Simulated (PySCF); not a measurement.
From one molecule to another.

First species: C2H11NOSi3.
Z-matrix (Å and degrees, GFN2-xTB geometry), rows numbered from 1:
```
C 
C   1  1.4999
O   2  1.2125  1  121.65
Si  2  1.9078  1  118.23  3  -179.99
N   4  1.7156  2  104.84  1   179.69
Si  5  1.7450  4  114.94  2   177.53
Si  5  1.7783  4  122.39  2     0.08
H   1  1.0883  2  111.73  3     0.31
H   1  1.0876  2  108.72  3   121.91
H   1  1.0877  2  108.76  3  -121.19
H   4  1.4693  2  107.70  1    58.97
H   4  1.4699  2  107.72  1   -59.00
H   6  1.4663  5  108.78  4   -68.32
H   6  1.4560  5  109.10  4   170.10
H   6  1.4654  5  107.59  4    49.59
H   7  1.4581  5  110.01  4    67.28
H   7  1.4579  5  109.65  4   -67.12
H   7  1.4733  5  102.55  4  -179.94
```

Second species: C4H8N2Si2.
Structure used (GFN2-xTB), in Å, numbered top down from 1:
```
atom  x, y, z in Å
N1    -2.503   -0.274    2.679
C2    -2.231    0.076    1.621
C3    -1.869    0.500    0.316
C4    -1.782   -0.516   -0.812
C5    -0.645   -0.109   -0.332
N6     0.696   -0.075   -0.252
Si7    1.572   -1.058   -1.418
Si8    1.359    1.026    0.953
H9    -2.143    1.534    0.103
H10   -2.385   -1.092   -1.466
H11    2.903   -1.234   -0.850
H12    1.611   -0.333   -2.690
H13    0.833   -2.310   -1.547
H14    2.799    0.815    0.882
H15    0.996    2.389    0.557
H16    0.779    0.669    2.243
```

Levels: CAM-B3LYP/def2-SVPD for dipole moment, HOMO energy, LUMO energy, HOMO–LUMO gap, static isotropic polarisability and electronic spatial extent ⟨r²⟩ about the centre of nuclear charge; TDDFT CAM-B3LYP/def2-SVPD for lowest singlet excitation; TDA CAM-B3LYP/def2-SVPD for lowest triplet excitation (Tamm–Dancoff); GFN2-xTB for rotational constant A and rotational constant C. Geometries: GFN2-xTB. Each species is one conformer at its optimised geometry, gas phase, non-relativistic unless stated. Electronic properties by PySCF.

The conformers computed, where there is a choice (atom-mapped SMILES and torsion angles):
- `[CH3:1][C:2](=[O:3])[SiH2:4][N:5]([SiH3:6])[SiH3:7]`: C1–C2–Si4–N5 180°, C2–Si4–N5–Si6 178°
- `[N:1]#[C:2][C@@H:3]1[CH:4]=[C:5]1[N:6]([SiH3:7])[SiH3:8]`: C4–C5–N6–Si7 3°

Problem. Which of the two has the higher rotational constant C, and by how much?

Solution. The second: 0.749 GHz against 0.721 GHz, a difference of 0.028 GHz.

Problem. Which has the higher rotational constant A?

Solution. The first: 2.451 GHz against 2.229 GHz, a difference of 0.222 GHz.

Problem. Which of the two has the higher HOMO energy, and by how much?

Solution. The second: -8.20 eV against -8.60 eV, a difference of 0.40 eV.

Problem. Which has the higher ⟨r²⟩?

Solution. The first: 1622 bohr² against 1549 bohr², a difference of 73 bohr².

Problem. Which of the two has the higher static isotropic polarisability, and by how much?

Solution. The first: 110.1 au against 105.2 au, a difference of 4.9 au.

Problem. Which of the two has the higher T1 energy, and by how much?

Solution. The second: 4.28 eV against 3.04 eV, a difference of 1.24 eV.

Problem. Which has the higher LUMO energy?

Solution. The second: 0.50 eV against -0.27 eV, a difference of 0.77 eV.

Problem. Which of the two has the higher S1 energy, and by how much?

Solution. The second: 5.75 eV against 3.68 eV, a difference of 2.07 eV.

On the first: The polarisability is 16.32 Å³ as a volume (1 au = 0.148185 Å³), or 1.38 au for each of the 80 electrons. S1 lies 4.65 eV below the HOMO–LUMO gap; its leading configuration is HOMO→LUMO, weight 0.94. GFN2-xTB frequencies show an imaginary mode (34i cm⁻¹), so this geometry is no minimum at that level.

On the second: The vertical singlet–triplet gap S1 − T1 is 1.47 eV (TDDFT singlet less Tamm–Dancoff triplet; S1: HOMO→LUMO, weight 0.95; T1: HOMO→LUMO+1, weight 0.72).

Of two timed runs behind this (TDDFT CAM-B3LYP/def2-SVPD; inputs of 16 to 18 atoms), the shorter needed 1.9 min of wall time and the longer 2 min, on one thread of Arm Neoverse N1. The hosts were shared with other jobs.
